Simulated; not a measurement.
Rb, configuration [Kr] 6d1 (not the ground configuration).

Calculated with a radial shooting solver on a logarithmic mesh with Libxc functionals: scalar-relativistic Kohn-Sham, SCAN, spin-unpolarised, spherical densities, finite nucleus; meta-GGA in the generalised Kohn-Sham scheme; Fermi nuclear charge, rms radius 4.2036 fm.

Energy parts (hartree):
| part | energy |
|---|---|
| total | -2981.81212 |
| kinetic | 3053.93839 |
| electron-nucleus | -7180.12959 |
| Hartree | 1245.67214 |
| exchange-correlation | -101.29307 |

Orbitals (lengths in bohr, moments of r in powers of bohr):
orbital  occ.  eigenvalue (hartree)    <1/r>
1s          2             -554.0035    37.87
2s          2             -74.55395    8.449
2p          6             -66.00930    8.240
3s          2             -11.37051    2.815
3p          6              -8.59715    2.657
3d         10              -4.03818    2.389
4s          2              -1.37105   0.9135
4p          6              -0.76153   0.7719
6d          1              -0.01515  0.05934

The highest occupied level is 6d at -0.412 eV. Summed over all electrons, <r^2> = 859.6 bohr^2, which gives a Langevin (diamagnetic) susceptibility term of -681 x 10^-6 cm^3/mol. The density falls to 0.001 e/bohr^3 at r = 3.64 bohr. The electron density at the nucleus is 5.575e+04 e/bohr^3 (large components only).

Time and hardware: the calculation behind this took 0.18 s (wall time) on one thread (processor not recorded).
